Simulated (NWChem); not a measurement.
# BNH$_{4}$Cl$_{2}$; SMILES of its parts ClBCl.N

```xyz
8

B     -0.2029     0.5430     0.0000
H     -0.3775     1.7418     0.0000
Cl     0.5841    -0.0710     1.5448
Cl     0.5841    -0.0710    -1.5448
N     -1.6661    -0.1511     0.0000
H     -1.5573    -1.1692     0.0000
H     -2.1934     0.1157     0.8344
H     -2.1934     0.1157    -0.8344
```
Atoms are numbered in this order, from 1.

All runs: NWChem. Pople sets run with spherical d functions. Geometry: optimised at PBE0/def2-SVP. B3LYP is NWChem's, with the RPA form of VWN correlation. Atomic charges in e: unrestrained fits to the electrostatic potential beside Mulliken populations; buried atoms are poorly determined by the fit.

For level B3LYP/def2-SVP:

| Property | Result |
|---|---|
| ESP B1 | 0.29 |
| Mulliken B1 | 0.02 |
| ESP Cl3 | -0.29 |
| ESP Cl4 | -0.29 |
| ESP N5 | -0.31 |
| Mulliken N5 | 0.04 |

Task: What are these values for level Hartree-Fock/6-31G*?

Result: The ESP B1 is 0.60 and the Mulliken B1 comes out as 0.30. The ESP Cl3 is -0.40 and the ESP Cl4 comes out as -0.39. The ESP N5 is -0.46. The Mulliken N5 is -0.98.
